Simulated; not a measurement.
Geometry optimisation, UKS PBE/def2-SVP.

input.yaml

```yaml
crystal:
  periodic: [false, false, false]
  atoms:
    - { symbol: Al, position_ang: [-2.2187, -1.2866, 0.604] }
    - { symbol: C, position_ang: [-0.382, -1.0472, -0.074] }
    - { symbol: C, position_ang: [0.2632, 0.2686, 0.3462] }
    - { symbol: Si, position_ang: [2.2083, 0.2207, -0.0179] }
    - { symbol: B, position_ang: [-0.3357, 1.5445, -0.3745] }
    - { symbol: Br, position_ang: [-0.4147, 1.7277, -2.3559] }
    - { symbol: H, position_ang: [-2.7533, -0.1662, 1.6612] }
    - { symbol: H, position_ang: [-3.3353, -1.6704, -0.4752] }
    - { symbol: H, position_ang: [-0.3695, -1.1302, -1.1375] }
    - { symbol: H, position_ang: [0.1768, -1.9065, 0.3787] }
    - { symbol: H, position_ang: [0.1798, 0.389, 1.4802] }
    - { symbol: H, position_ang: [2.3595, 0.0379, -1.4424] }
    - { symbol: H, position_ang: [2.7165, 1.4915, 0.405] }
    - { symbol: H, position_ang: [2.7186, -0.9047, 0.7249] }
    - { symbol: H, position_ang: [-0.8354, 2.3814, 0.3065] }
magnetization:
  spin_polarized: true
basis:
  gaussian: { orbitals: def2-SVP }
hamiltonian:
  xc: pbe
relax:
  f_tol: 0.02
  max_steps: 50
```

Command:

```bash
$ dft run input.yaml --threads 4 --pin off --max-ram 5120MiB --backend cpu --events-out ev --progress --plain --runs-dir out
```

Problem. Where does it end, and by what steps?

Solution. The forces met the threshold. After 21 steps the energy has fallen by 1.194 eV; Br6 moved furthest, 1.87 Å. Joined: Al1–Br6.

| step | energy less start (eV) | largest force component (eV/Å) | accepted |
| --- | --- | --- | --- |
| 0 | 0.0000 | 2.220 | yes |
| 1 | -0.6235 | 0.895 | yes |
| 2 | -0.7478 | 0.271 | yes |
| 3 | -0.7858 | 0.468 | yes |
| 4 | -0.8378 | 0.465 | yes |
| 5 | -0.8793 | 0.552 | yes |
| 6 | -0.9188 | 0.454 | yes |
| 7 | -0.9582 | 0.249 | yes |
| 8 | -0.9959 | 0.152 | yes |
| 9 | -1.0442 | 0.225 | yes |
| 10 | -1.0974 | 0.191 | yes |
| 11 | -1.1464 | 0.169 | yes |
| 12 | -1.1644 | 0.273 | yes |
| 13 | -1.1744 | 0.311 | yes |
| 14 | -1.1859 | 0.105 | yes |
| 15 | -1.1790 | 0.283 | no |
| 16 | -1.1901 | 0.051 | yes |
| 17 | -1.1915 | 0.053 | yes |
| 18 | -1.1927 | 0.020 | yes |
| 19 | -1.1932 | 0.022 | yes |
| 20 | -1.1932 | 0.040 | no |
| 21 | -1.1935 | 0.018 | yes |

```xyz
15
Properties=species:S:1:pos:R:3
Al -2.351 -0.947 0.003
C -0.353 -1.065 0.145
C 0.326 0.299 0.418
Si 2.194 0.247 -0.074
B -0.261 1.578 -0.199
Br -1.904 1.439 -1.269
H -3.170 -0.388 1.270
H -3.110 -1.794 -1.133
H 0.004 -1.475 -0.828
H -0.038 -1.811 0.907
H 0.417 0.535 1.510
H 2.316 0.052 -1.561
H 2.922 1.504 0.323
H 2.817 -0.931 0.624
H 0.169 2.706 -0.107
```

Whether the end is a true minimum wasn't checked by a vibrational analysis.

Time of the run: 2.8 min on 4 threads of Arm Neoverse N1, with other jobs on the host, peak memory 0.3 GiB.
